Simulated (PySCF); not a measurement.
Ground-state electric properties of a mixed set of molecules.

All values: B3LYP/def2-SVPD (PySCF) at GFN2-xTB geometries, gas phase, one conformer each. Core orbitals are frozen in the response; Δα² is half the sum of the squared differences of the principal polarisabilities.

(1) Rank by dipole moment, highest first.
A. `C[C@@]12C=C[C@H]3[C@@H]1[C@H]32`
B. `[F:1][CH2:2][C@@H:3]1[CH2:4][O:5][C@H:6]1[CH:7]([F:8])[F:9]` with F1–C2–C3–C4 47°, O5–C6–C7–F8 -170°
C. `C#C[C@H]1C[SiH2]C1=O`
D. 1,1,1,2-tetrafluoroethane, `FCC(F)(F)F`
E. spiro[2.4]hepta-4,6-diene (`C1=CC2(C=C1)CC2`)
F. `[CH2:1]=[C:2]([CH2:3][OH:4])[C:5]([F:6])([F:7])[CH2:8][F:9]` with C1–C2–C3–O4 112°, C2–C3–O4–H 180°, C1–C2–C5–F6 22°, C2–C5–C8–F9 -178°

(2) Rank by mean static polarisability, highest first.
A. `C=C(CO)C(F)(F)CF`
B. `O=C=Pc1cccc(F)c1`
C. `C(C(F)(F)F)F`
D. `C[C@@]12C=C[C@H]3[C@@H]1[C@H]32`
E. `C1=CC2(C=C1)CC2`
F. `C#C[C@H]1C[SiH2]C1=O`

(3) Rank by polarisability anisotropy Δα, highest first.
A. `[O:1]=[C:2]=[P:3][c:4]1[cH:5][cH:6][cH:7][c:8]([F:9])[cH:10]1` with C2–P3–C4–C5 0°
B. `[F:1][CH2:2][C@@H:3]1[CH2:4][O:5][C@H:6]1[CH:7]([F:8])[F:9]` with F1–C2–C3–C4 47°, O5–C6–C7–F8 -170°
C. spiro[2.4]hepta-4,6-diene (`C1=CC2(C=C1)CC2`)
D. `[C@@H]1(C[SiH2]C1=O)C#C`
E. `C[C@@]12C=C[C@H]3[C@@H]1[C@H]32`
F. `FCC(F)(F)F` (1,1,1,2-tetrafluoroethane)

Answers

(1) F (4.49 D), C (2.99 D), D (2.07 D), B (1.64 D), E (1.10 D), A (0.93 D).

(2) B (16.42 Å³), F (12.79 Å³), E (11.53 Å³), D (10.69 Å³), A (10.14 Å³), C (4.51 Å³).

(3) A (12.28 Å³), D (6.03 Å³), C (5.35 Å³), E (2.83 Å³), B (1.48 Å³), F (0.27 Å³).

All values together:

| SMILES | formula | μ (D) | HOMO (eV) | LUMO (eV) | α (Å³) | Δα (Å³) | electrons | α per electron (Å³) |
| --- | --- | --- | --- | --- | --- | --- | --- | --- |
| FC[C@@H]1CO[C@@H]1C(F)F | C5H7F3O | 1.41 | -7.76 | 0.23 | 9.44 | 1.42 | 72 | 0.131 |
| C1=CC2(C=C1)CC2 | C7H8 | 1.10 | -5.96 | -0.82 | 11.53 | 5.35 | 50 | 0.231 |
| C=C(CO)C(F)(F)CF | C5H7F3O | 4.49 | -8.22 | -1.13 | 10.14 | 2.59 | 72 | 0.141 |
| C#C[C@H]1C[SiH2]C1=O | C5H6OSi | 2.99 | -6.62 | -1.98 | 12.79 | 6.03 | 58 | 0.221 |
| O=C=Pc1cccc(F)c1 | C7H4FOP | 1.08 | -6.35 | -2.51 | 16.42 | 12.28 | 78 | 0.210 |
| C[C@@]12C=C[C@H]3[C@@H]1[C@H]32 | C7H8 | 0.93 | -6.02 | -0.01 | 10.69 | 2.83 | 50 | 0.214 |
| FC[C@@H]1CO[C@H]1C(F)F | C5H7F3O | 1.64 | -7.66 | 0.19 | 9.51 | 1.48 | 72 | 0.132 |
| FCC(F)(F)F | C2H2F4 | 2.07 | -10.47 | 0.20 | 4.51 | 0.27 | 50 | 0.090 |
| C1=CC=CCC=C1 | C7H8 | 0.35 | -6.34 | -1.03 | 11.95 | 5.22 | 50 | 0.239 |

Conformers: `[F:1][CH2:2][C@@H:3]1[CH2:4][O:5][C@@H:6]1[CH:7]([F:8])[F:9]` with F1–C2–C3–C4 -89°, O5–C6–C7–F8 179°; `[CH2:1]=[C:2]([CH2:3][OH:4])[C:5]([F:6])([F:7])[CH2:8][F:9]` with C1–C2–C3–O4 112°, C2–C3–O4–H 180°, C1–C2–C5–F6 22°, C2–C5–C8–F9 -178°; `[O:1]=[C:2]=[P:3][c:4]1[cH:5][cH:6][cH:7][c:8]([F:9])[cH:10]1` with C2–P3–C4–C5 0°; `[F:1][CH2:2][C@@H:3]1[CH2:4][O:5][C@H:6]1[CH:7]([F:8])[F:9]` with F1–C2–C3–C4 47°, O5–C6–C7–F8 -170°; `[CH:1]1=[CH:2][CH:3]=[CH:4][CH2:5][CH:6]=[CH:7]1` with C1–C2–C3–C4 -35°, C3–C4–C5–C6 71°, C4–C5–C6–C7 -71°, C2–C1–C7–C6 35°.

Problem. How closely does the mean polarisability follow the number of electrons in this set?

Solution. The correlation coefficient is 0.34; α per electron runs from 0.090 to 0.239 Å³.

Cost: 9 timed runs behind this (TDDFT B3LYP/def2-SVPD; inputs of 8 to 16 atoms) needed 18 s to 1.8 min of wall time each (median 64 s), on one thread of Arm Neoverse N1 or Intel Xeon at 2.5 GHz (where recorded). Some hosts were shared with other jobs.
